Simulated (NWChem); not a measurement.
```
           SMILES  formula  geometry optimised at
-  --------------  -------  ---------------------
A  [OH][ZrH2][OH]   ZrH4O2          PBE0/def2-SVP
B  [OH][GeH2][OH]   GeH4O2          PBE0/def2-SVP
C     [Br][Zn][F]    ZnBrF          PBE0/def2-SVP
D    [Zn]([F])[F]     ZnF2          PBE0/def2-SVP
```

Rank by vertical ionisation energy (ΔSCF), lowest first, as NWChem gives it at PBE/def2-SVP; def2 core potentials past Kr. Flexible species stand in one conformer each, which need not be the lowest.

A (9.36 eV), B (10.37 eV), C (10.80 eV), D (12.10 eV)
